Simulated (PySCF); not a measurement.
## CH8GeOSi

CH8GeOSi is a small molecule, neutral, singlet. The structure, one conformer, was relaxed in the gas phase by PBE0-D3(BJ)/def2-SVP. No frequency run checks that it is a minimum.

SMILES: C[SiH](O)[GeH3]

Coordinates in Å:
```
Si1     0.651   -0.202   -0.019
C2     -0.343   -1.780   -0.050
Ge3    -0.736    1.719   -0.321
O4      1.388   -0.127    1.483
H5      1.674   -0.218   -1.118
H6     -1.121   -1.768    0.729
H7     -0.831   -1.912   -1.028
H8      0.312   -2.646    0.131
H9      0.068    3.020   -0.105
H10    -1.349    1.783   -1.735
H11    -1.895    1.726    0.697
H12     1.901    0.663    1.672
```

Shieldings: GIAO PBE0/pcSseg-2. Shifts are against computed references at the same level: C TMS (σ 184.1 ppm), H TMS (σ 31.24 ppm), Si TMS (σ 341.3 ppm). Core levels by delta-SCF with SCAN, pcX-2 on the ionised atom and pcseg-1 elsewhere, spin-free X2C (2p3/2 is the spin-free 2p value less a third of a first-order spin-orbit splitting); from the vacuum level, for chosen atoms.

(1) Give the shieldings and core levels atom by atom.

(2) By CAM-B3LYP/def2-SVPD (TDDFT singlets, Tamm-Dancoff triplets, ionisation by delta-SCF), where does absorption start, and what does vertical ionisation take?

Answers

(1) 
| atoms | bonded to | σ (ppm) | δ (ppm) | core level (eV) |
| --- | --- | --- | --- | --- |
| Si1 | 1 C + 1 Ge + 1 O + 1 H | 335.9 | 5.4 | 2p3/2 106.98 |
| C2 | 1 Si + 3 H | 184.3 | -0.2 | 1s 290.29 |
| Ge3 | 1 Si + 3 H | 1687.5 | - | - |
| O4 | 1 Si + 1 H | 299.0 | - | 1s 538.38 |
| H5 | 1 Si | 25.52 | 5.72 | - |
| H6 H7 H8 | 1 C | 30.70 | 0.55 | - |
| H9 H10 H11 | 1 Ge | 27.88 | 3.37 | - |
| H12 | 1 O | 30.86 | 0.38 | - |

Values are those of this one static structure, with the three H of a rotating XH3 group averaged; atoms that internal rotation interchanges would show their mean in an NMR spectrum.

(2) The lowest singlet lies at 6.34 eV (f 0.012), the strongest of the first 6 at 7.75 eV (f 0.301), the lowest triplet at 5.81 eV; vertical ionisation takes 9.72 eV.

Shieldings and excitations lack spin-orbit coupling, which matters at and next to atoms heavier than Zn.

Run times: 3 timed runs behind this (inputs of 12 atoms) took 16 to 38 s of wall time each, on one thread of Arm Neoverse V2. Of these: TDDFT CAM-B3LYP/def2-SVPD, 33 s; PBE0/pcSseg-2 NMR shielding, 38 s. The times give a sense of scale, and aren't a controlled comparison. The hosts were shared with other jobs.
